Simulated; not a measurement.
Reactions of `O[SiH2]CC[SiH3]`.

Computed with an electronic-structure code on PBE0-D4/def2-TZVP structures; ΔE is electronic, products minus reactants. CCSD(T)/CBS adds triple-zeta CCSD(T) − MP2 to the extrapolated MP2 energy (def2 sets, frozen cores). This one scheme is used for every species. For Se outer-core shells are correlated without core-valence functions, which leaves a few kJ/mol of doubt a bond. Scalar relativity is left out up to krypton. One conformer a species, not always the lowest.

(1) Order these by ΔE at CCSD(T)/CBS, lowest first. (Best estimate.)
A. `O[SiH2]CC[SiH3]` → `CC[SiH3]` + `O[SiH]`
B. `O[SiH2]CC[SiH3]` + H₂O → `OCC[SiH2]O` + SiH₄
C. `O[SiH2]CC[SiH3]` + H₂ → `CC[SiH3]` + `O[SiH3]`
D. `O[SiH2]CC[SiH3]` + `[SiH3]CS` → `O[SiH2]SC[SiH3]` + `CC[SiH3]`
E. `O[SiH2]CC[SiH3]` + `N[SiH](O)Cl` → `O[SiH2]N[SiH](O)Cl` + `CC[SiH3]`
F. `O[SiH2]CC[SiH3]` → `CC[SiH2]O` + `[SiH2]`
G. `O[SiH2]CC[SiH3]` + H₂Se → `[SiH3]CC[SeH]` + `O[SiH3]`
H. `O[SiH2]CC[SiH3]` + CH₃OH → `CO[SiH3]` + `CC[SiH2]O`

Largest T1 diagnostic: 0.016, for `O[SiH]`.

Answers

(1) H (-95.8 kJ/mol), E (-77.9 kJ/mol), D (-68.6 kJ/mol), C (-22.0 kJ/mol), G (+38.2 kJ/mol), B (+63.8 kJ/mol), A (+179.3 kJ/mol), F (+226.5 kJ/mol).

Wall times of runs on species here: PBE0-D4/def2-TZVP vibrational analysis (14 runs), 0.15 s to 2.2 min each. They ran on 2 to 4 threads of various AMD EPYC, Arm Neoverse and Intel Xeon processors (where recorded), plus one NVIDIA H100 GPU for one of the runs. Some shared hosts and GPUs; development build.
